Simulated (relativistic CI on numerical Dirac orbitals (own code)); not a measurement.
## Line list: Electric-dipole lines, Rf LXXIX

Computed by Dirac-Coulomb-Breit CI, orbitals from a KLI potential per configuration, model QED (radiative potential, 1s self-energy scaled to tabulated hydrogen-like ionisation energies), unscaled Slater integrals (own radial code, finite nucleus).

Configuration list (outside the closed core [Ne]): 3s2.3p6.3d8, 3s2.3p5.3d9, 3s2.3p4.3d10, 3s.3p6.3d9, 3p6.3d10, 3s.3p5.3d10, 3s2.3p6.3d7.4s, 3s2.3p6.3d7.4p, 3s2.3p4.3d9.4s, 3s2.3p6.3d7.4d, 3s2.3p5.3d8.4s, 3s2.3p6.3d7.4f, 3s2.3p4.3d9.4p, 3s2.3p6.3d6.4s2, 3s2.3p5.3d8.4p, 3s2.3p4.3d9.4d, 3s.3p5.3d9.4s, 3s2.3p6.3d6.4s.4p, 3s2.3p5.3d8.4d, 3s2.3p6.3d6.4s.4d, 3s2.3p6.3d7.5s, 3s.3p5.3d9.4p, 3s2.3p6.3d6.4p2, 3s2.3p5.3d8.4f, 3s2.3p5.3d7.4s2, 3s.3p6.3d8.4s, 3s2.3p6.3d7.5p, 3s.3p5.3d9.4d, 3s2.3p6.3d6.4p.4d, 3s2.3p6.3d7.5d, 3s2.3p5.3d7.4s.4p, 3s2.3p6.3d7.5f, 3p6.3d9.4s, 3s2.3p6.3d7.5g, 3s.3p6.3d8.4p, 3s2.3p4.3d8.4s2. Levels of other configurations are missing.

```
λ vac (Å)                      Lower                       Upper   A (s⁻¹)  E lower (10³ cm⁻¹)  E upper (10³ cm⁻¹)
   2.4071       3s2.3p6.3d8 3F_4 [1]  3s2.3p6.3d7.4f 3G°_5 [346]  1.06e+15                 0.0             41542.9
   2.4113       3s2.3p6.3d8 1D_2 [2]  3s2.3p6.3d7.4f 1F°_3 [355]  1.21e+15               120.2             41591.7
   2.4131       3s2.3p6.3d8 3F_4 [1]  3s2.3p6.3d7.4f 3F°_4 [339]  5.06e+14                 0.0             41441.1
   2.4149       3s2.3p6.3d8 3F_4 [1]  3s2.3p6.3d7.4f 3G°_5 [338]  2.87e+14                 0.0             41410.4
   2.4182       3s2.3p6.3d8 1D_2 [2]  3s2.3p6.3d7.4f 1D°_2 [341]  5.04e+14               120.2             41473.8
   2.4185       3s2.3p6.3d8 3F_4 [1]  3s2.3p6.3d7.4f 3F°_4 [333]  5.03e+14                 0.0             41348.6
   2.4199       3s2.3p6.3d8 1S_0 [3]  3s2.3p6.3d7.4f 3D°_1 [374]  1.02e+15               394.0             41718.3
   2.4227       3s2.3p6.3d8 1D_2 [2]  3s2.3p6.3d7.4f 3D°_2 [337]  2.90e+14               120.2             41395.8
   2.4245       3s2.3p6.3d8 1D_2 [2]  3s2.3p6.3d7.4f 3P°_1 [334]  7.06e+14               120.2             41365.1
   2.4269       3s2.3p6.3d8 3F_4 [1]  3s2.3p6.3d7.4f 3D°_3 [323]  3.80e+14                 0.0             41205.0
   2.7314       3s2.3p6.3d8 3F_4 [1]  3s2.3p5.3d8.4s 3F°_4 [123]  6.50e+13                 0.0             36611.2
   2.7370       3s2.3p6.3d8 1G_4 [6]  3s2.3p5.3d8.4s 1H°_5 [226]  1.09e+14              2889.3             39425.9
   2.7464       3s2.3p6.3d8 1D_2 [2]  3s2.3p5.3d8.4s 1F°_3 [119]  9.73e+13               120.2             36531.6
   2.7495       3s2.3p6.3d8 3F_4 [1]  3s2.3p5.3d8.4s 3G°_5 [115]  1.20e+14                 0.0             36369.9
   2.7808       3s2.3p6.3d8 3F_4 [1]   3s2.3p6.3d7.4p 3F°_4 [95]  8.93e+13                 0.0             35960.3
   2.9868       3s2.3p6.3d8 3F_4 [1]   3s2.3p6.3d7.4p 3G°_5 [71]  5.65e+13                 0.0             33480.6
   5.1278     3s2.3p5.3d9 3F°_3 [16]      3s2.3p4.3d10 1D_2 [35]  1.00e+14             10407.9             29909.5
   5.1546       3s2.3p6.3d8 1G_4 [6]      3s2.3p5.3d9 3F°_3 [21]  6.97e+13              2889.3             22289.5
   5.5140     3s2.3p5.3d9 3F°_4 [10]        3s.3p6.3d9 3D_3 [24]  7.30e+13              7388.9             25524.6
   12.747  3s2.3p6.3d7.4p 3F°_4 [36]   3s2.3p5.3d8.4p 3D_3 [161]  1.83e+13             30541.2             38386.2
   12.847   3s2.3p6.3d7.4s 5F_5 [28]  3s2.3p5.3d8.4s 3F°_4 [126]  1.12e+13             29124.7             36908.5
   12.957       3s2.3p6.3d8 3F_4 [1]      3s2.3p5.3d9 3D°_3 [12]  8.40e+12                 0.0              7718.1
   13.300       3s2.3p6.3d8 1G_4 [6]      3s2.3p5.3d9 3F°_3 [16]  5.14e+12              2889.3             10407.9
   13.319  3s2.3p6.3d7.4p 3G°_5 [37]   3s2.3p5.3d8.4p 3G_5 [153]  1.20e+13             30558.3             38066.5
   13.704  3s2.3p6.3d7.4p 3G°_5 [37]   3s2.3p6.3d7.4d 3H_6 [144]  1.30e+13             30558.3             37855.6
   13.799  3s2.3p6.3d7.4p 3I°_6 [70]   3s2.3p6.3d7.4d 3K_7 [267]  1.31e+13             33447.4             40694.4
   14.706   3s2.3p6.3d7.4s 5F_4 [42]  3s2.3p6.3d7.4p 5G°_5 [167]  1.12e+13             31871.7             38671.6
   14.720   3s2.3p6.3d7.4s 5F_5 [28]   3s2.3p6.3d7.4p 5G°_6 [93]  1.08e+13             29124.7             35918.4
   14.724   3s2.3p6.3d7.4s 5F_5 [44]  3s2.3p6.3d7.4p 5G°_6 [170]  1.12e+13             31936.0             38727.6
   14.764   3s2.3p6.3d7.4s 3H_6 [49]  3s2.3p6.3d7.4p 3I°_7 [176]  1.14e+13             32034.7             38807.7
```

Terms are leading LS components. Brackets give the number of a level in order of energy, since labels repeat. The list gives strong lines, with weight on those to low levels, without lines whose two gauges differ by over a factor of 2.5, among the lowest 400 of 7894 levels, so that lines to higher ones, which can be the strongest, are missing. Levels whose partners in the same complex of configurations lie outside the list can be far off, and so can their lines. Rates are taken at the computed energies, electric ones in the length gauge.

At this charge energies of transitions that change n are usually good to better than 1 %, and those within a shell (Δn = 0) to a few per cent.

LS names give the leading component of a level, which can be under half, so a name can repeat, a term be missing and a line seem to break the LS rules.

Time and hardware: the calculation behind this took 9.6 s of wall time on one thread (processor not recorded).
